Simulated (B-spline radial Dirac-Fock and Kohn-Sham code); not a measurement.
## Binding energies of Sn⁴⁺

System: Sn⁴⁺, [Kr] 4d10, inside a Watson sphere of charge -4 and radius 2.7 Å (a model of the Madelung potential; inside it an electron's potential energy is raised by 21.3 eV); nuclear rms radius 4.6519 fm (A = 120).

Calculated with an atomic code on a B-spline grid, using Dirac-Fock ΔSCF + Breit + QED. Correlation and solid-state effects are left out. Energies are counted from the vacuum level.

All terms are in eV, carry their sign (relaxation lowers the binding energy) and add up to the binding energy; ⟨r⟩ is the mean radius of the orbital in the initial state.

```tsv
subshell	−ε (Koopmans)	relaxation	Breit	QED	binding energy	⟨r⟩ (bohr)
K (1s)	29391.4	-63.36	-63.65	-32.30	29232.1	0.029
L1 (2s)	4546.7	-33.06	-5.88	-3.99	4503.8	0.125
L2 (2p1/2)	4235.7	-36.46	-9.95	0.31	4189.6	0.106
L3 (2p3/2)	4004.0	-35.30	-6.55	-0.13	3962.1	0.111
M1 (3s)	934.1	-13.06	-0.82	-0.81	919.4	0.337
M2 (3p1/2)	806.6	-13.51	-1.49	0.06	791.7	0.329
M3 (3p3/2)	763.1	-13.04	-0.86	-0.03	749.2	0.340
M4 (3d3/2)	540.3	-14.46	-0.44	0.07	525.5	0.311
M5 (3d5/2)	531.5	-14.26	-0.18	0.05	517.1	0.315
N1 (4s)	180.6	-3.05	-0.13	-0.16	177.2	0.823
N2 (4p1/2)	136.3	-2.74	-0.23	0.01	133.3	0.869
N3 (4p3/2)	128.3	-2.54	-0.11	0.00	125.7	0.895
N4 (4d3/2)	56.68	-1.85	-0.02	0.01	54.82	1.058
N5 (4d5/2)	55.53	-1.79	0.02	0.01	53.76	1.070
```

For the deepest level, K (1s), the Breit terms make up -0.218 % of the binding energy, QED -0.110 % and orbital relaxation -0.217 %.

Spin-orbit splittings: 2p 227.5 eV, 3p 42.52 eV, 3d 8.43 eV, 4p 7.61 eV, 4d 1.06 eV.
